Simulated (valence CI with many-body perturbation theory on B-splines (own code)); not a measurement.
## Mc⁶⁵⁺: E2, M1 decay

Method: configuration interaction combined with many-body perturbation theory (CI+MBPT): four valence electrons over a frozen Dirac-Fock core [Kr] 4d10, radial functions for each j: 7 s, 7 p, 7 d, 7 f, 4 g, 2 h, with the one-electron correlation potential Σ1, the two-electron term Σ2, the three-electron term Σ3, Breit, model QED; selected CI, second order for the rest, scaled by the run's own slope (own B-spline code, finite nucleus).

No measured spectrum was set against this ion. As an estimate, large intervals hold to a few tenths of a per cent, small ones and those within an open d or f shell to about a per cent. The list stops below the first excitations out of the core. The start configuration was taken from a lighter ion of the sequence.

Lines 1 to 50 of 120 in falling wavelength, among levels below 2826600 cm⁻¹, chosen from the decays that carry over 1 % of a level's rate. Wavelengths and rates use the calculated energies. Electric multipoles are in the length gauge, E1 and E2 with the static RPA response of the core. Weak lines are less certain than strong ones. Lines between different terms over intervals too small for the method are left out, as are lines whose strength nearly cancels. Branching is blank where the lifetime is uncertain.

Levels are named by their leading jj configuration (3d3/2^4 stands for four electrons in 3d with j = 3/2), which in mixed levels can hold well under half, so a name can repeat and another be missing. Letters in brackets count levels of one name in rising energy.

```tsv
λ vac (Å)	Upper	Lower	Type	A (s⁻¹)	Branch %
27260	(4f5/2^3 4f7/2) J=8	(4f5/2^3 4f7/2) J=7	M1	3.17e-01	100.0
18310	(4f5/2^3 4f7/2) J=7	(4f5/2^3 4f7/2) J=6 [a]	M1	1.83e+00	100.0
2751	(4f5/2^3 4f7/2) J=3 [c]	(4f5/2^3 4f7/2) J=4 [c]	M1	4.29e+02	1.9
1733	(4f5/2^3 4f7/2) J=6 [a]	(4f5/2^3 4f7/2) J=5 [a]	M1	2.79e+03	96.4
1630	(4f5/2^4) J=2	(4f5/2^4) J=4	E2	4.64e-02	100.0
1363	(4f5/2^3 4f7/2) J=2 [c]	(4f5/2^3 4f7/2) J=1 [b]	M1	4.31e+03	4.3
1300	(4f5/2^3 4f7/2) J=4 [b]	(4f5/2^3 4f7/2) J=3 [b]	M1	2.31e+03	3.6
1147	(4f5/2^3 4f7/2) J=5 [b]	(4f5/2^3 4f7/2) J=4 [a]	M1	2.75e+03	2.9
996.9	(4f5/2^3 4f7/2) J=6 [b]	(4f5/2^3 4f7/2) J=5 [b]	M1	1.18e+03	23.1
975.5	(4f5/2^3 4f7/2) J=3 [c]	(4f5/2^3 4f7/2) J=4 [b]	M1	1.67e+03	7.2
965.1	(4f5/2^3 4f7/2) J=4 [c]	(4f5/2^3 4f7/2) J=5 [b]	M1	3.03e+03	5.0
964.9	(4f5/2^3 4f7/2) J=5 [c]	(4f5/2^3 4f7/2) J=4 [b]	M1	3.23e+03	
830.3	(4f5/2^3 4f7/2) J=5 [b]	(4f5/2^3 4f7/2) J=5 [a]	M1	2.51e+03	2.7
712.2	(4f5/2^4) J=0	(4f5/2^4) J=2	E2	1.24e+01	100.0
708.8	(4f5/2^3 4f7/2) J=5 [c]	(4f5/2^3 4f7/2) J=5 [b]	M1	1.85e+03	
698.9	(4f5/2^3 4f7/2) J=4 [c]	(4f5/2^3 4f7/2) J=3 [b]	M1	2.07e+04	34.5
634.6	(4f5/2^3 4f7/2) J=6 [b]	(4f5/2^3 4f7/2) J=7	M1	2.60e+03	51.1
633.4	(4f5/2^3 4f7/2) J=4 [b]	(4f5/2^3 4f7/2) J=5 [a]	M1	1.21e+03	1.9
616.4	(4f5/2^3 4f7/2) J=3 [c]	(4f5/2^3 4f7/2) J=2 [b]	M1	1.62e+03	7.0
613.3	(4f5/2^3 4f7/2) J=6 [b]	(4f5/2^3 4f7/2) J=6 [a]	M1	1.08e+03	21.2
605.6	(4f5/2^3 4f7/2) J=2 [c]	(4f5/2^3 4f7/2) J=2 [b]	M1	3.57e+03	3.6
557.3	(4f5/2^3 4f7/2) J=3 [c]	(4f5/2^3 4f7/2) J=3 [b]	M1	4.76e+03	20.6
530.4	(4f5/2^3 4f7/2) J=3 [c]	(4f5/2^3 4f7/2) J=2 [a]	M1	4.90e+03	21.2
524.1	(4f5/2^3 4f7/2) J=4 [c]	(4f5/2^3 4f7/2) J=4 [a]	M1	7.52e+03	12.5
522.5	(4f5/2^3 4f7/2) J=2 [c]	(4f5/2^3 4f7/2) J=2 [a]	M1	2.35e+03	2.4
517.3	(4f5/2^3 4f7/2) J=3 [c]	(4f5/2^3 4f7/2) J=3 [a]	M1	9.96e+02	4.3
509.7	(4f5/2^3 4f7/2) J=2 [c]	(4f5/2^3 4f7/2) J=3 [a]	M1	2.24e+03	2.2
490.6	(4f5/2^3 4f7/2) J=5 [c]	(4f5/2^3 4f7/2) J=6 [a]	M1	1.70e+03	
453.0	(4f5/2^3 4f7/2) J=6 [b]	(4f5/2^3 4f7/2) J=5 [a]	M1	2.17e+02	4.3
440.3	(4f5/2^3 4f7/2) J=3 [c]	(4f5/2^3 4f7/2) J=4 [a]	M1	8.11e+02	3.5
438.1	(4f5/2^3 4f7/2) J=5 [c]	(4f5/2^3 4f7/2) J=4 [a]	M1	3.19e+03	
383.9	(4f5/2^2 4f7/2^2) J=3 [b]	(4f5/2^3 4f7/2) J=3 [c]	M1	3.51e+04	3.5
382.4	(4f5/2^3 4f7/2) J=5 [c]	(4f5/2^3 4f7/2) J=5 [a]	M1	3.48e+03	
348.6	(4f5/2^2 4f7/2^2) J=4 [c]	(4f5/2^3 4f7/2) J=4 [c]	M1	1.03e+05	5.0
345.2	(4f5/2^2 4f7/2^2) J=5 [b]	(4f5/2^3 4f7/2) J=6 [b]	M1	2.32e+04	2.3
336.9	(4f5/2^2 4f7/2^2) J=3 [b]	(4f5/2^3 4f7/2) J=4 [c]	M1	5.64e+04	5.7
333.6	(4f5/2^2 4f7/2^2) J=7 [b]	(4f5/2^3 4f7/2) J=6 [b]	M1	8.83e+03	
313.8	(4f5/2^2 4f7/2^2) J=0 [a]	(4f5/2^3 4f7/2) J=1 [b]	M1	1.04e+05	
298.8	(4f5/2^2 4f7/2^2) J=5 [a]	(4f5/2^3 4f7/2) J=5 [b]	M1	2.58e+05	12.1
294.5	(4f5/2^2 4f7/2^2) J=4 [b]	(4f5/2^3 4f7/2) J=4 [b]	M1	1.09e+05	7.6
292.2	(4f5/2^2 4f7/2^2) J=6 [a]	(4f5/2^3 4f7/2) J=6 [a]	M1	2.42e+05	8.5
283.3	(4f5/2^2 4f7/2^2) J=4 [c]	(4f5/2^3 4f7/2) J=4 [b]	M1	2.77e+04	1.3
280.3	(4f5/2^3 4f7/2) J=1 [b]	(4f5/2^4) J=0	M1	1.07e+06	93.9
279.2	(4f5/2^3 4f7/2) J=1 [a]	(4f5/2^4) J=2	M1	8.10e+05	100.0
275.5	(4f5/2^2 4f7/2^2) J=3 [b]	(4f5/2^3 4f7/2) J=4 [b]	M1	1.50e+05	15.1
272.1	(4f5/2^2 4f7/2^2) J=2 [a]	(4f5/2^3 4f7/2) J=2 [b]	M1	3.06e+04	1.4
271.3	(4f5/2^3 4f7/2) J=5 [a]	(4f5/2^4) J=4	M1	1.62e+06	100.0
269.7	(4f5/2^2 4f7/2^2) J=7 [a]	(4f5/2^3 4f7/2) J=7	M1	5.97e+05	39.6
268.6	(4f5/2^2 4f7/2^2) J=3 [a]	(4f5/2^3 4f7/2) J=2 [b]	M1	1.11e+05	5.2
267.1	(4f5/2^3 4f7/2) J=3 [a]	(4f5/2^4) J=2	M1	3.04e+04	6.1
```

Cost: the run behind this took 86 s (wall time) on one thread of Intel Xeon at 2.3 GHz. The host was shared, so the time is rough.
